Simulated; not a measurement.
Trend from Ac3+ to Lr3+: ionisation energy by Delta-SCF between NIST ground configurations, and size. All-electron calculation, scalar-relativistic Kohn-Sham, LDA (Slater exchange, Perdew-Wang correlation), spin-polarised, spherical densities, point nucleus; open shells are filled with parallel spins first (spin-orbit coupling, left out, can overturn this in heavy ions). Program: a radial shooting solver on a logarithmic mesh with Libxc functionals.

| species | configuration | IE (eV) | NIST (eV) | kind | r at 0.001 e/bohr^3 (bohr) |
|---|---|---|---|---|---|
| Ac3+ | [Rn] | 46.873 | 45 | semi-emp. | 3.69 |
| Th3+ | [Rn] 5f1 | 29.667 | 28.65 | exp. | 3.67 |
| Pa3+ | [Rn] 5f2 | 31.659 | 30.9 | semi-emp. | 3.63 |
| U3+ | [Rn] 5f3 | 33.516 | 37 | exp. | 3.59 |
| Np3+ | [Rn] 5f4 | 35.267 | 33.8 | semi-emp. | 3.55 |
| Pu3+ | [Rn] 5f5 | 36.929 | 35.0 | semi-emp. | 3.51 |
| Am3+ | [Rn] 5f6 | 38.517 | 36.8 | semi-emp. | 3.47 |
| Cm3+ | [Rn] 5f7 | 40.040 | 37.7 | semi-emp. | 3.43 |
| Bk3+ | [Rn] 5f8 | 37.635 | 36.0 | semi-emp. | 3.40 |
| Cf3+ | [Rn] 5f9 | 39.248 | 37.7 | semi-emp. | 3.37 |
| Es3+ | [Rn] 5f10 | 40.791 | 38.8 | semi-emp. | 3.33 |
| Fm3+ | [Rn] 5f11 | 42.271 | 39.3 | semi-emp. | 3.30 |
| Md3+ | [Rn] 5f12 | 43.696 | 40.0 | semi-emp. | 3.27 |
| No3+ | [Rn] 5f13 | 45.069 | 41.5 | semi-emp. | 3.24 |
| Lr3+ | [Rn] 5f14 | 46.396 | 43.6 | semi-emp. | 3.21 |

Reference values: NIST Atomic Spectra Database (exp. = measured, semi-emp. = semi-empirical, theory = theoretical value adopted there). Open shells are spherical and high-spin; term and fine-structure splittings are not resolved. Spin-orbit splitting is averaged out at the scalar-relativistic level.

Timing: 30 timed runs behind this needed 0.26 to 0.35 s of wall time each (median 0.32 s), on one thread (processor not recorded).
